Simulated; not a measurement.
Program: an electronic-structure code.

input.yaml

```yaml
crystal:
  periodic: [false, false, false]
  atoms:
    - { symbol: C, position_ang: [-1.059921, 1.530023, -0.532539] }
    - { symbol: Mg, position_ang: [-0.164738, -0.220377, 0.240502] }
    - { symbol: Sb, position_ang: [1.015298, -2.539128, 1.266197] }
    - { symbol: H, position_ang: [-1.846558, 1.291734, -1.281416] }
    - { symbol: H, position_ang: [-0.315144, 2.184382, -1.035209] }
    - { symbol: H, position_ang: [-1.540991, 2.133259, 0.268019] }
    - { symbol: H, position_ang: [1.477869, -2.844175, -0.393126] }
    - { symbol: H, position_ang: [2.434185, -1.535719, 1.467562] }
basis:
  gaussian: { orbitals: def2-SVP }
hamiltonian:
  xc: blyp
  dispersion: d4
neb:
  order_check: false
  images: 6
  f_tol: 0.05
  max_iterations: 8
  climbing: false
  final_atoms:
    - { symbol: C, position_ang: [-1.05932845, 1.52111199, -0.5518732] }
    - { symbol: Mg, position_ang: [-0.17851063, -0.3175262, -0.00267693] }
    - { symbol: Sb, position_ang: [0.97807001, -2.75538019, 0.72530034] }
    - { symbol: H, position_ang: [-2.05781989, 1.65120391, -0.08031136] }
    - { symbol: H, position_ang: [-1.2038009, 1.59372329, -1.65186464] }
    - { symbol: H, position_ang: [-0.43491078, 2.38775249, -0.24427658] }
    - { symbol: H, position_ang: [2.31958192, -2.22801031, -0.2653961] }
    - { symbol: H, position_ang: [1.63671872, -1.85287598, 2.07108846] }
  initial_path:
    images:
      - { positions_ang: [[-1.059921, 1.530023, -0.532539], [-0.164738, -0.220377, 0.240502], [1.015298, -2.539128, 1.266197], [-1.846558, 1.291734, -1.281416], [-0.315144, 2.184382, -1.035209], [-1.540991, 2.133259, 0.268019], [1.477869, -2.844175, -0.393126], [2.434185, -1.535719, 1.467562]] }
      - { positions_ang: [[-1.02822147, 1.47104834, -0.51287499], [-0.3014558, -0.33732333, 0.25674918], [1.02093283, -2.54245319, 1.18108541], [-1.88326613, 1.35205932, -1.1431013], [-0.3130695, 1.96499241, -1.12521683], [-1.297214, 2.1375356, 0.24921552], [1.54556655, -2.61287579, -0.43558877], [2.25672753, -1.43298436, 1.52972179]] }
      - { positions_ang: [[-0.99652194, 1.41207368, -0.49321097], [-0.43817361, -0.45426966, 0.27299635], [1.02656767, -2.54577838, 1.09597382], [-1.91997426, 1.41238464, -1.0047866], [-0.310995, 1.74560283, -1.21522466], [-1.05343701, 2.1418122, 0.23041203], [1.61326409, -2.38157658, -0.47805154], [2.07927005, -1.33024972, 1.59188158]] }
      - { positions_ang: [[-0.96482241, 1.35309901, -0.47354696], [-0.57489141, -0.57121599, 0.28924353], [1.0322025, -2.54910358, 1.01086223], [-1.9566824, 1.47270997, -0.8664719], [-0.30892049, 1.52621324, -1.3052325], [-0.80966001, 2.14608879, 0.21160855], [1.68096164, -2.15027736, -0.52051431], [1.90181258, -1.22751508, 1.65404136]] }
      - { positions_ang: [[-0.96473776, 1.35182601, -0.47630899], [-0.57685893, -0.58509445, 0.25450368], [1.02688421, -2.57999675, 0.93359128], [-1.98686267, 1.52406281, -0.69488552], [-0.43587148, 1.44183342, -1.39332616], [-0.65164855, 2.18244501, 0.13842347], [1.80120634, -2.06225384, -0.50226718], [1.78788883, -1.27282322, 1.74025943]] }
      - { positions_ang: [[-0.99626799, 1.40825467, -0.50149706], [-0.44407616, -0.49590503, 0.16877681], [1.01061281, -2.6384579, 0.86416096], [-2.01051507, 1.56644318, -0.49002747], [-0.69184795, 1.49246338, -1.47950565], [-0.57940262, 2.25088084, 0.01085678], [1.9739982, -2.117506, -0.42331015], [1.73749879, -1.46617414, 1.85053577]] }
      - { positions_ang: [[-1.02779822, 1.46468333, -0.52668513], [-0.3112934, -0.40671562, 0.08304994], [0.99434141, -2.69691904, 0.79473065], [-2.03416748, 1.60882354, -0.28516941], [-0.94782443, 1.54309333, -1.56568514], [-0.5071567, 2.31931667, -0.1167099], [2.14679006, -2.17275816, -0.34435312], [1.68710876, -1.65952506, 1.96081212]] }
      - { positions_ang: [[-1.05932845, 1.52111199, -0.5518732], [-0.17851063, -0.3175262, -0.00267693], [0.97807001, -2.75538019, 0.72530034], [-2.05781989, 1.65120391, -0.08031136], [-1.2038009, 1.59372329, -1.65186464], [-0.43491078, 2.38775249, -0.24427658], [2.31958192, -2.22801031, -0.2653961], [1.63671872, -1.85287598, 2.07108846]] }
  spring: -5.0
```

Run as:

```bash
$ dft run input.yaml --threads 1 --pin off --max-ram 2048MiB --backend cpu --events-out ev --progress --plain --runs-dir out
```

Problem. Does this input run?

Solution. The program refused the input.

```
Error: invalid value for `neb.spring`: must be finite and > 0; got -5 eV/Å²
```

The BLYP-D4/def2-SVP path search behind this (8 atoms in its input) lasted 0.03 s of wall time on one thread of Arm Neoverse V1. The host was shared, and the program was a development build.
